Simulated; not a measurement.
The mendelevium ion Md23+, 78 electrons, occupied as [Xe] 4f14 5d10.

Calculated with a radial shooting solver on a logarithmic mesh with Libxc functionals: scalar-relativistic Kohn-Sham, LB94 model potential, spin-polarised, spherical densities, finite nucleus; Fermi nuclear charge, rms radius 5.89 fm (estimated from 0.836 A^(1/3) + 0.57 fm).

Energy parts (hartree):
| part | energy |
|---|---|
| kinetic | 43666.1113 |
| electron-nucleus | -89907.3646 |
| Hartree | 11350.3794 |
(The LB94 potential has no energy functional, so no total or exchange-correlation energy is given.)

Orbitals (lengths in bohr, moments of r in powers of bohr; r(max) is where P^2 peaks):
orbital,occ.,eigenvalue (hartree),r(max),<r^2>
1s,2,-5410.253,0.006767,0.0001981
2s,2,-1067.638,0.04149,0.002921
2p,6,-858.4429,0.03656,0.002765
3s,2,-293.2544,0.1183,0.01876
3p,6,-236.4085,0.1236,0.02096
3d,10,-194.0083,0.1015,0.01761
4s,2,-93.68816,0.2623,0.08481
4p,6,-75.19465,0.2851,0.1016
4d,10,-59.02922,0.2873,0.1092
4f,14,-42.85841,0.2443,0.1014
5s,2,-36.75393,0.5261,0.3288
5p,6,-30.48200,0.5870,0.4124
5d,10,-24.54834,0.6422,0.5062
6s,0,-19.30981,0.9773,1.047
6p,0,-16.80101,1.088,1.282

The highest occupied level is 5d at -667.99 eV. For comparison, the ionisation energy in NIST's Atomic Spectra Database is 659 eV (theoretical). In exact Kohn-Sham theory the highest level is minus the ionisation energy, but local and semilocal functionals leave it too shallow, through self-interaction and a potential that decays too fast; potentials with the right tail come closer. The electron density at the nucleus is 1.499e+07 e/bohr^3 (large components only).

Beside tabulated values, note that scalar-relativistic runs lack spin-orbit coupling.

Timing: the run behind this took 0.36 s of wall time on one thread (processor not recorded).
